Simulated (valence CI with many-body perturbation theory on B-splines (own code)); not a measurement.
## E1 transitions of Ac6+

Computed by relativistic CI+MBPT: five valence electrons over a frozen Dirac-Fock core [Xe] 4f14 5d10, radial functions for each j: 11 s, 11 p, 10 d, 8 f, 5 g, 2 h, with the one-electron correlation potential Σ1 (screened to all orders), the two-electron term Σ2, the three-electron term Σ3, Breit, model QED; selected single and double excitations, second order for the rest, scaled by the run's own slope (own B-spline code, finite nucleus).

With an open or low-lying f shell, different configurations can be misplaced against each other by up to about 5,000 cm⁻¹. No measured levels were compared; by estimate levels hold to about 250 cm⁻¹ or 0.2 % of their energy and the worst to 1 %, as in measured heavy ions of charge 2 to 7; those with d or f electrons hold less well. Among the levels kept, up to 2300 cm⁻¹ of a level comes from second order outside the variational space, and about a tenth of that is noise between levels of different J, which matters for small intervals.

Lines 301 to 350 of 529 in falling wavelength, among levels below 49.001 eV, chosen from the strongest by gf and those to the six lowest levels. Wavelengths and rates use the calculated energies, so an error of 400 cm⁻¹ moves a line at 54.72 nm by 0.22 % and its rate by three times that or more. Electric multipoles are in the length gauge, E1 and E2 with the static RPA response of the core. Weak lines are less certain than strong ones. Lines between different terms over intervals too small for the method are left out, as are lines whose strength nearly cancels. Where a level lies close to another of its J and parity, the split of strength between their lines is uncertain. The highest levels of a list are the least certain.

Levels are named by their leading jj configuration (3d3/2^4 stands for four electrons in 3d with j = 3/2), which in mixed levels can hold well under half, so a name can repeat and another be missing. Letters in brackets count levels of one name in rising energy.

```
λ vac (nm)                                Upper                               Lower   A (s⁻¹)  log gf  Branch %
     54.72   (6s^2 6p1/2 6p3/2 6d3/2) J=5/2 [a]          (6s^2 6p1/2 6p3/2^2) J=3/2  4.00e+07   -1.97       5.6
     54.68   (5f7/2 6s^2 6p1/2 6d3/2) J=7/2 [b]  (5f7/2 6s^2 6p1/2 6p3/2) J=9/2 [b]  3.06e+08   -0.96      20.3
     54.61   (6s^2 6p1/2 6p3/2 6d3/2) J=3/2 [a]          (6s^2 6p1/2 6p3/2^2) J=3/2  1.16e+08   -1.68       4.3
     54.47           (6s^2 6p3/2^2 6d5/2) J=1/2                (6s^2 6p3/2^3) J=3/2  5.10e+08   -1.34      13.9
     54.47   (5f7/2 6s^2 6p1/2 6d3/2) J=9/2 [c]  (5f5/2 6s^2 6p1/2 6p3/2) J=7/2 [b]  4.59e+08   -0.69       2.5
     54.44           (6s^2 6p1/2^2 6f5/2) J=5/2          (6s 6p1/2^2 6p3/2^2) J=5/2  3.90e+08   -0.98       4.3
     54.43   (5f5/2 6s 6p1/2 6p3/2^2) J=7/2 [b]  (5f5/2 6s^2 6p1/2 6p3/2) J=5/2 [b]  5.96e+08   -0.67      13.2
     54.40           (6s^2 6p1/2^2 6f7/2) J=7/2          (6s 6p1/2^2 6p3/2^2) J=5/2  3.16e+09    0.05      36.9
     54.28   (6s^2 6p1/2 6p3/2 6d3/2) J=1/2 [a]          (6s^2 6p1/2 6p3/2^2) J=3/2  2.46e+08   -1.66       8.6
     54.17       (5f5/2 6s 6p1/2^2 6p3/2) J=1/2                (6s^2 6p3/2^3) J=3/2  9.25e+07   -2.09       8.1
     54.16       (5f5/2 6s^2 6p1/2 6d5/2) J=9/2     (5f7/2 6s^2 6p1/2 6p3/2) J=11/2  1.87e+08   -1.08       2.2
     54.13           (6s 6p1/2^2 6p3/2^2) J=5/2          (6s^2 6p1/2^2 6p3/2) J=3/2  3.64e+08   -1.02      54.6
     53.87       (6s 6p1/2^2 6p3/2 6d3/2) J=5/2          (6s 6p1/2^2 6p3/2^2) J=5/2  4.24e+08   -0.96      30.2
     53.85   (6s^2 6p1/2 6p3/2 6d3/2) J=3/2 [b]          (6s^2 6p1/2 6p3/2^2) J=1/2  1.02e+08   -1.75       0.2
     53.82   (6s^2 6p1/2 6p3/2 6d5/2) J=5/2 [a]          (6s^2 6p1/2 6p3/2^2) J=5/2  7.46e+08   -0.71      30.7
     53.73   (5f7/2 6s 6p1/2^2 6p3/2) J=7/2 [a]          (5f7/2 6s^2 6p1/2^2) J=7/2  5.69e+08   -0.71      47.1
     53.71   (5f7/2 6s^2 6p1/2 6d3/2) J=9/2 [a]  (5f5/2 6s^2 6p1/2 6p3/2) J=7/2 [a]  5.58e+08   -0.62      46.8
     53.58   (5f7/2 6s^2 6p1/2 6d3/2) J=7/2 [a]  (5f5/2 6s^2 6p1/2 6p3/2) J=5/2 [a]  4.39e+08   -0.82      27.2
     53.55       (6s 6p1/2^2 6p3/2 6d5/2) J=5/2          (6s^2 6p1/2^2 6d5/2) J=5/2  4.03e+08   -0.98       5.3
     53.48   (6s^2 6p1/2 6p3/2 6d5/2) J=3/2 [a]          (6s^2 6p1/2 6p3/2^2) J=3/2  2.16e+08   -1.43      42.9
     53.40           (6s^2 6p3/2^2 6d3/2) J=5/2                (6s^2 6p3/2^3) J=3/2  2.99e+08   -1.12       0.7
     53.40   (6s^2 6p1/2 6p3/2 7p3/2) J=3/2 [a]          (6s 6p1/2^2 6p3/2^2) J=5/2  8.89e+08   -0.82      19.9
     53.39  (5f7/2 6s 6p1/2 6p3/2^2) J=11/2 [c]     (5f7/2 6s^2 6p1/2 6p3/2) J=11/2  8.19e+08   -0.38      77.1
     53.28   (5f5/2 6s 6p1/2 6p3/2^2) J=7/2 [b]  (5f7/2 6s^2 6p1/2 6p3/2) J=5/2 [a]  4.98e+08   -0.77      11.0
     53.27       (6s 6p1/2^2 6p3/2 6d3/2) J=7/2          (6s 6p1/2^2 6p3/2^2) J=5/2  7.47e+08   -0.59      46.5
     53.26           (6s^2 6p1/2^2 6f5/2) J=5/2          (6s^2 6p1/2^2 6d3/2) J=3/2  6.46e+09    0.22      71.7
     53.19   (5f7/2 6s^2 6p1/2 6d3/2) J=7/2 [a]  (5f5/2 6s^2 6p1/2 6p3/2) J=7/2 [a]  3.73e+08   -0.90      23.1
     53.17   (6s^2 6p1/2 6p3/2 7p3/2) J=5/2 [a]          (6s^2 6p1/2^2 6d3/2) J=3/2  2.62e+09   -0.18      34.9
     53.11           (6s^2 6p3/2^2 6d3/2) J=1/2                (6s^2 6p3/2^3) J=3/2  2.75e+08   -1.63       0.6
     52.98   (6s^2 6p1/2 6p3/2 6d5/2) J=3/2 [b]          (6s^2 6p1/2 6p3/2^2) J=1/2  7.35e+08   -0.91       5.0
     52.83       (5f5/2 6s^2 6p1/2 6d5/2) J=7/2  (5f5/2 6s^2 6p1/2 6p3/2) J=5/2 [b]  6.31e+08   -0.68       3.4
     52.61       (5f5/2 6s^2 6p1/2 6d5/2) J=5/2  (5f5/2 6s^2 6p1/2 6p3/2) J=5/2 [b]  4.61e+08   -0.94       3.0
     52.57   (5f7/2 6s^2 6p1/2 6d3/2) J=9/2 [c]  (5f7/2 6s^2 6p1/2 6p3/2) J=7/2 [b]  2.93e+08   -0.92       1.6
     52.33       (5f5/2 6s^2 6p1/2 6d5/2) J=9/2  (5f7/2 6s^2 6p1/2 6p3/2) J=9/2 [b]  4.56e+08   -0.73       5.4
     52.15       (6s^2 6p1/2 6p3/2 7p3/2) J=7/2          (6s 6p1/2^2 6p3/2^2) J=5/2  1.07e+09   -0.46      14.9
     51.85       (5f5/2 6s^2 6p1/2 6d5/2) J=9/2  (5f7/2 6s^2 6p1/2 6p3/2) J=7/2 [a]  2.77e+08   -0.95       3.3
     51.75       (5f5/2 6s^2 6p1/2 6d5/2) J=7/2  (5f7/2 6s^2 6p1/2 6p3/2) J=5/2 [a]  7.49e+08   -0.62       4.1
     51.67       (6s^2 6p1/2 6p3/2 6d5/2) J=1/2          (6s^2 6p1/2 6p3/2^2) J=1/2  2.11e+09   -0.77       8.0
     51.59   (5f7/2 6s 6p1/2^2 6p3/2) J=5/2 [a]          (5f5/2 6s^2 6p1/2^2) J=5/2  1.80e+09   -0.37      62.2
     51.54   (6s^2 6p1/2 6p3/2 6d3/2) J=5/2 [b]          (6s^2 6p1/2 6p3/2^2) J=5/2  3.76e+08   -1.05       1.0
     51.54       (5f5/2 6s^2 6p1/2 6d5/2) J=5/2  (5f7/2 6s^2 6p1/2 6p3/2) J=5/2 [a]  4.91e+08   -0.93       3.2
     51.53   (6s^2 6p1/2 6p3/2 6d5/2) J=5/2 [a]          (6s^2 6p1/2 6p3/2^2) J=3/2  6.94e+08   -0.78      28.5
     51.45   (6s^2 6p1/2 6p3/2 7p3/2) J=5/2 [b]          (6s 6p1/2^2 6p3/2^2) J=5/2  3.21e+08   -1.12       6.0
     51.38   (5f5/2 6s 6p1/2 6p3/2^2) J=5/2 [b]  (5f5/2 6s^2 6p1/2 6p3/2) J=7/2 [a]  3.41e+08   -1.09      26.3
     50.62   (5f5/2 6s^2 6p1/2 6d3/2) J=5/2 [b]  (5f5/2 6s^2 6p1/2 6p3/2) J=3/2 [a]  3.89e+08   -1.05       2.0
     50.57       (5f7/2 6s^2 6p1/2 6d5/2) J=3/2  (5f5/2 6s^2 6p1/2 6p3/2) J=3/2 [a]  5.85e+08   -1.05       2.8
     50.38       (5f5/2 6s^2 6p1/2 6d5/2) J=5/2  (5f5/2 6s^2 6p1/2 6p3/2) J=3/2 [a]  2.28e+09   -0.28      15.0
     50.28   (6s^2 6p1/2 6p3/2 6d5/2) J=3/2 [c]          (6s^2 6p1/2 6p3/2^2) J=1/2  5.57e+09   -0.07      29.2
     50.06       (5f5/2 6s^2 6p1/2 6d5/2) J=9/2  (5f5/2 6s^2 6p1/2 6p3/2) J=7/2 [a]  5.02e+09    0.28      59.3
     50.04       (6s 6p1/2^2 6p3/2 6d5/2) J=3/2          (6s 6p1/2^2 6p3/2^2) J=5/2  1.12e+09   -0.78      28.3
```

The run behind this took 15 min of wall time on one thread of Intel Xeon at 2.3 GHz. The host was shared with other jobs, which can slow a run.
